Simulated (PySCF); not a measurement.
**Correlation energy of N(2+) (nitrogen, charge +2)**

[He] 2s1 2p2, high-spin 4P determinant (an excited configuration). Calculation: PySCF 2.14, in dyall-acv3z (15s9p4d2f, 76 functions); the spin-free X2C one-electron Hamiltonian (Gaussian nucleus). Frozen: nothing; 5 electrons correlated; the 5 highest virtual orbitals of each spin left out.

```tsv
level	correlation energy (mhartree)
CCSD	-66.77
(T)	-0.09
CCSD(T)	-66.86
```

Diagnostics: T1 = 0.00093, D1 = 0.0022, largest double amplitude 0.017.

Cost of the coupled-cluster step: roughly 8 core-seconds, for 5 correlated electrons.
